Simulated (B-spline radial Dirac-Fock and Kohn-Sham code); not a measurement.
## Magnetic form factor of the 6d shell of Ac

System: the Ac atom, configuration [Rn] 6d2 7s1 (not the ground configuration).

Input file task.json (cfg lists n, l and occupation; rrms is the nuclear radius in fm):

```json
{"items": [{
  "Z": 89,
  "q": 0,
  "cfg": [[1, 0, 2], [2, 0, 2], [2, 1, 6], [3, 0, 2], [3, 1, 6], [3, 2, 10], [4, 0, 2], [4, 1, 6], [4, 2, 10], [4, 3, 14], [5, 0, 2], [5, 1, 6], [5, 2, 10], [6, 0, 2], [6, 1, 6], [6, 2, 2], [7, 0, 1]],
  "A": 227,
  "rrms": 5.6697,
  "do": ["scatter"],
  "s": [0.0, 0.05, 0.1, 0.15, 0.2, 0.25, 0.3, 0.35, 0.4, 0.45, 0.5, 0.6, 0.7, 0.8, 0.9, 1.0, 1.1, 1.2, 1.4, 1.6, 1.8, 2.0, 2.5, 3.0, 3.5, 4.0, 5.0, 6.0],
  "pz": [0, 0.1, 0.2, 0.3, 0.4, 0.5, 0.6, 0.8, 1.0, 1.2, 1.4, 1.6, 1.8, 2.0, 2.5, 3.0, 4.0, 5.0, 7.0, 10.0, 15.0, 20.0, 30.0, 40.0, 60.0, 100.0],
  "hv_scatter": [1000, 2000, 5000, 8047.8, 20000, 30000, 50000, 500000]
}]}
```

Launch: `python xray_run.py task.json out`

Model: Dirac-Fock densities. Program: a radial B-spline solver. ⟨j_K⟩ is the integral of the 6d radial density with the spherical Bessel function j_K(4πsr), s = sin θ/λ.

| s (Å⁻¹) | ⟨j0⟩ | ⟨j2⟩ | ⟨j4⟩ |
| --- | --- | --- | --- |
| 0 | 1.0000 | 0.0000 | 0.0000 |
| 0.05 | 0.7410 | 0.0960 | 0.0053 |
| 0.1 | 0.3160 | 0.2042 | 0.0423 |
| 0.15 | 0.0659 | 0.1991 | 0.0870 |
| 0.2 | -0.0209 | 0.1378 | 0.1056 |
| 0.25 | -0.0306 | 0.0759 | 0.0990 |
| 0.3 | -0.0163 | 0.0325 | 0.0796 |
| 0.35 | -0.0006 | 0.0080 | 0.0572 |
| 0.4 | 0.0096 | -0.0029 | 0.0371 |
| 0.45 | 0.0137 | -0.0054 | 0.0214 |
| 0.5 | 0.0135 | -0.0037 | 0.0105 |
| 0.6 | 0.0076 | 0.0025 | 0.0000 |
| 0.7 | 0.0017 | 0.0063 | -0.0014 |
| 0.8 | -0.0013 | 0.0066 | 0.0005 |
| 0.9 | -0.0018 | 0.0050 | 0.0026 |
| 1 | -0.0010 | 0.0029 | 0.0038 |
| 1.1 | 0.0002 | 0.0012 | 0.0040 |
| 1.2 | 0.0012 | 0.0001 | 0.0036 |
| 1.4 | 0.0019 | -0.0005 | 0.0019 |
| 1.6 | 0.0015 | 0.0000 | 0.0005 |

Radial moments of the shell: ⟨r²⟩ = 16.67, ⟨r⁴⟩ = 544.0, ⟨r⁶⟩ = 31370 in powers of bohr.

Values without a named source are computed, but for edge energies of neutral atoms, which are taken from tables.
